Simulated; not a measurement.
Starting geometry of a relaxation: BH2 (intended: SMILES [BH2]), every atom displaced at random, sigma 0.10 A.

```xyz
3

B      0.0989     0.4192     0.0306
H     -1.0445    -0.1609    -0.0671
H      0.9456    -0.2582     0.0366
```
Charge 0, spin multiplicity 2.

Task: What does the optimisation end at, by PBE/def2-TZVP, unrestricted as run?

Result: After 6 energy evaluations the energy has fallen by 8.01 kcal/mol and the intended bonds are there. The end point (C2v): minimum.

Final geometry:
```xyz
3

B      0.0205     0.3386     0.0215
H     -1.0905    -0.1004    -0.0660
H      1.0700    -0.2381     0.0447
```

At the end point <S²> = 0.75. Bonds are judged by distance (1.2 times the sum of covalent radii, 1.32 for bridging hydrogen, 1.5 where pieces are held stiffly; atoms across a flat four-ring of two O, N, S or halogen bridges, and doubly bridged s-block atoms, are not joined).
